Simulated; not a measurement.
Start from `CB1CN1` and change one atom or group to get `BB1CN1`.

PBE0-D4/def2-TZVP geometries, multiplicity 1.

```csv
property,`CB1CN1`
LUMO energy (PBE/def2-TZVPP) / eV,-0.08
zero-point energy (PBE0-D4/def2-TZVP) / kJ/mol,215.8
HOMO energy (B3LYP/def2-TZVPP) / eV,-7.17
size of the dipole moment (ωB97M-V/def2-TZVPP) / D,0.80
HOMO–LUMO gap (PBE0/def2-TZVPP) / eV,8.35
HOMO energy (ωB97M-V/def2-TZVPP) / eV,-9.73
```

Give the same properties after the change, and the shifts. (Best estimate.)

Computed: 
```tsv
property	`BB1CN1`	shift
LUMO energy (PBE/def2-TZVPP) / eV	-2.74	-2.66
zero-point energy (PBE0-D4/def2-TZVP) / kJ/mol	172.0	-43.8
HOMO energy (B3LYP/def2-TZVPP) / eV	-7.29	-0.12
size of the dipole moment (ωB97M-V/def2-TZVPP) / D	1.32	0.52
HOMO–LUMO gap (PBE0/def2-TZVPP) / eV	5.70	-2.65
HOMO energy (ωB97M-V/def2-TZVPP) / eV	-9.73	0.00
```

With PBE0 the HOMO falls by 0.11 eV and the LUMO falls by 2.75 eV, so the gap narrows by about 2.64 eV. PBE moves the HOMO by -0.24 eV and ωB97M-V by 0.00 eV. The zero-point energy changes by -43.8 kJ/mol with -3 modes. Dipoles are sizes alone; their direction can turn.

B3LYP here is the variant with VWN-RPA as its local correlation; programs differ in this.

Positive LUMOs are unbound, so they and the gaps depend on the basis.

Wall times of runs on species here (9 to 10 atoms): PBE0-D4/def2-TZVPP single point (2 runs), 2.5 to 2.8 s each; B97M-V/def2-TZVPP single point (2 runs), 7.5 to 11 s each; PBE0-D4/def2-TZVP relaxation (2 runs), 21 to 35 s each; PBE0-D4/def2-TZVP vibrational analysis (2 runs), 94 s to 2 min each. They ran on 2 threads of Arm Neoverse V1. The hosts were shared, and the program was a development build.
